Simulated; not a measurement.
Hs II, configuration [Rn] 5f14 6d5 7s2. All-electron calculation, scalar-relativistic Kohn-Sham, PBE, spin-polarised, spherical densities, finite nucleus; open shells are filled with parallel spins first (spin-orbit coupling, left out, can overturn this in heavy ions); Fermi nuclear charge, rms radius 5.97 fm (estimated from 0.836 A^(1/3) + 0.57 fm). Program: a radial shooting solver on a logarithmic mesh with Libxc functionals.

Unscreened Slater integrals over Kohn-Sham orbitals (cm^-1). They are taken over the spin-up orbitals.

\begin{tabular}{lr}
integral & value \\ \hline
F0(6d,6d) & 102570 \\
F2(6d,6d) & 54267 \\
F4(6d,6d) & 36113 \\
F0(6d,7s) & 85894 \\
G2(6d,7s) & 31830 \\
F0(6d,5f) & 129130 \\
F2(6d,5f) & 37377 \\
F4(6d,5f) & 18472 \\
G1(6d,5f) & 13973 \\
G3(6d,5f) & 11995 \\
G5(6d,5f) & 9505.8 \\
F0(6d,6p) & 119530 \\
F2(6d,6p) & 57239 \\
G1(6d,6p) & 63074 \\
G3(6d,6p) & 39604 \\
F0(7s,7s) & 77151 \\
F0(7s,5f) & 98260 \\
G3(7s,5f) & 4503.9 \\
F0(7s,6p) & 93531 \\
G1(7s,6p) & 10919 \\
F0(5f,5f) & 247010 \\
F2(5f,5f) & 125020 \\
F4(5f,5f) & 82890 \\
F6(5f,5f) & 61402 \\
F0(5f,6p) & 178240 \\
F2(5f,6p) & 72858 \\
G2(5f,6p) & 37958 \\
G4(5f,6p) & 29588 \\
F0(6p,6p) & 152500 \\
F2(6p,6p) & 83595 \\
\end{tabular}

Derived for the open shells (J is the average intra-shell exchange parameter used in DFT+U). 6d: Racah B = F2/49 - 5 F4/441 = 698.0 cm^-1, C = 35 F4/441 = 2866 cm^-1, C/B = 4.11, F4/F2 = 0.665, J = (F2 + F4)/14 = 6456 cm^-1.

Run time: the run behind this took 0.35 s of wall time on one thread (processor not recorded).
